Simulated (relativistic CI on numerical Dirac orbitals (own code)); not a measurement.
Radial Dirac CI calculation of Cn+.

Command:

```sh
python run_levels.py task.json out
```

Input:

```
atom Cn  Z=112  charge=1  electrons=111
nucleus A=285  rms_radius_fm=6.0716
hamiltonian dirac-coulomb  breit=on  qed=on  c_scale=1
orbitals kli  potential=per-configuration
slater_scale 1.2
correlation none
mixing on
grid step=0.04 r_max=161.8
scf mixing=0.4 start=green max_iterations=150 tolerance=2e-08 node_fill=0.05
configurations
  [Rn] 5f14 6d10 7s
  [Rn] 5f14 6d9 7s2
  [Rn] 5f14 6d10 7p
  [Rn] 5f14 6d8 7s2 7p
  [Rn] 5f14 6d8 7s 7p2
end
```

Output:

```
SCF 1: [Rn] 5f14 6d10 7s
 iter      energy (Ha)   residual   last orbital (Ha)
    1    -47276.037768   3.12e+00     -1.48653
    2    -47321.244242   1.42e+00     -0.86997
    3    -47326.476941   5.91e-01     -0.80625
    4    -47327.621324   1.30e-01     -0.83984
    5    -47327.657386   2.92e-02     -0.82982
    6    -47327.666024   3.57e-03     -0.82878
    7    -47327.667271   6.42e-04     -0.83063
    8    -47327.667290   2.93e-04     -0.83059
    9    -47327.667289   4.08e-05     -0.83047
   10    -47327.667284   2.21e-06     -0.83047
   11    -47327.667284   3.37e-07     -0.83047
   12    -47327.667284   1.03e-07     -0.83047
   13    -47327.667284   3.70e-09     -0.83047
SCF 2: [Rn] 5f14 6d9 7s2
 iter      energy (Ha)   residual   last orbital (Ha)
    1    -47277.021560   3.12e+00     -1.48653
    2    -47321.233335   1.43e+00     -0.88377
    3    -47326.530350   5.78e-01     -0.79235
    4    -47327.434319   2.84e-01     -0.84466
    5    -47327.652494   3.34e-02     -0.86085
    6    -47327.669171   9.10e-03     -0.87228
    7    -47327.670795   2.04e-03     -0.87481
    8    -47327.671349   3.63e-04     -0.87634
    9    -47327.671358   2.19e-04     -0.87633
   10    -47327.671319   1.26e-05     -0.87628
   11    -47327.671321   4.37e-07     -0.87629
   12    -47327.671322   1.53e-07     -0.87629
   13    -47327.671321   2.56e-09     -0.87629
SCF 3: [Rn] 5f14 6d10 7p
 iter      energy (Ha)   residual   last orbital (Ha)
    1    -47276.097640   3.12e+00     -0.66243
    2    -47320.885178   1.43e+00     -0.40840
    3    -47326.144086   5.84e-01     -0.37246
    4    -47327.282792   1.02e-01     -0.37590
    5    -47327.294569   3.40e-02     -0.37002
    6    -47327.301018   1.19e-02     -0.36565
    7    -47327.304151   3.32e-03     -0.36705
    8    -47327.303845   8.89e-04     -0.36666
    9    -47327.303724   5.24e-05     -0.36653
   10    -47327.303736   7.32e-06     -0.36653
   11    -47327.303735   1.91e-06     -0.36653
   12    -47327.303735   5.11e-08     -0.36653
   13    -47327.303735   5.53e-09     -0.36653
SCF 4: [Rn] 5f14 6d8 7s2 7p
 iter      energy (Ha)   residual   last orbital (Ha)
    1    -47278.009001   3.10e+00     -0.66243
    2    -47320.835558   1.43e+00     -0.43047
    3    -47326.181044   5.74e-01     -0.40340
    4    -47327.282268   8.49e-02     -0.41667
    5    -47327.288221   2.97e-02     -0.41092
    6    -47327.293583   1.16e-02     -0.40770
    7    -47327.296902   3.29e-03     -0.40941
    8    -47327.296429   3.12e-04     -0.40894
    9    -47327.296378   9.42e-05     -0.40888
   10    -47327.296396   3.39e-06     -0.40889
   11    -47327.296395   1.16e-06     -0.40889
   12    -47327.296395   1.24e-08     -0.40889
SCF 5: [Rn] 5f14 6d8 7s 7p2
 iter      energy (Ha)   residual   last orbital (Ha)
    1    -47278.007644   3.10e+00     -0.66243
    2    -47320.430330   1.43e+00     -0.43441
    3    -47325.781831   5.75e-01     -0.41261
    4    -47326.881883   7.97e-02     -0.43037
    5    -47326.887279   2.95e-02     -0.42404
    6    -47326.893169   1.24e-02     -0.42097
    7    -47326.896572   3.25e-03     -0.42298
    8    -47326.896133   3.14e-04     -0.42248
    9    -47326.896070   1.25e-04     -0.42241
   10    -47326.896095   1.73e-06     -0.42244
   11    -47326.896094   4.38e-07     -0.42244
   12    -47326.896094   5.26e-09     -0.42244
orbital energies (Ha): 5f5/2 -3.2670  5f7/2 -3.0388  6s -5.4487  6p1/2 -4.0485  6p3/2 -2.4534  6d3/2 -0.8925  6d5/2 -0.7722  7s -0.8305
configuration averages (Ha): Dirac-Coulomb, Breit, QED
  6d10 7s                     -47327.667284   79.701918   56.938118
  6d9 7s2                     -47327.671321   79.703446   56.940784
  6d10 7p                     -47327.303735   79.701404   56.936096
  6d8 7s2 7p                  -47327.296395   79.704649   56.941675
  6d8 7s 7p2                  -47326.896094   79.704223   56.939584
levels: no., configuration, term, J, E (cm-1), weight
   1 6d9 7s2                2D   5/2              0.0  0.97
   2 6d10 7s                2S   1/2          10225.8  0.98
   3 6d9 7s2                2D   3/2          23532.0  0.97
   4 6d8 7s2 7p             4D*  7/2          38993.5  0.57
   5 6d8 7s2 7p             2G*  9/2          43756.9  0.40
   6 6d8 7s2 7p             2D*  3/2          49830.9  0.35
   7 6d8 7s2 7p             2F*  5/2          51849.1  0.39
   8 6d10 7p                2P*  1/2          58544.7  0.38
   9 6d8 7s2 7p             4D*  5/2          63604.5  0.38
  10 6d8 7s2 7p             4G*  7/2          63672.9  0.59
  11 6d8 7s2 7p             4D*  3/2          70935.1  0.42
  12 6d8 7s2 7p             4P*  1/2          73878.7  0.63
  13 6d8 7s2 7p             4D*  5/2          77269.4  0.25
  14 6d10 7p                2P*  1/2          79502.0  0.54
lowest total energy -47191.091586 Ha
end: converged
```

Against the reference input this run has: Slater scale 1.2, grid step 0.04. The reference run ends at -47191.086013 Ha with Breit and QED terms.

With so few configurations and no correlation the model can put configurations in the wrong order. Terms and fine structure of an open d or f shell near neutrality can be off by tens of per cent either way.
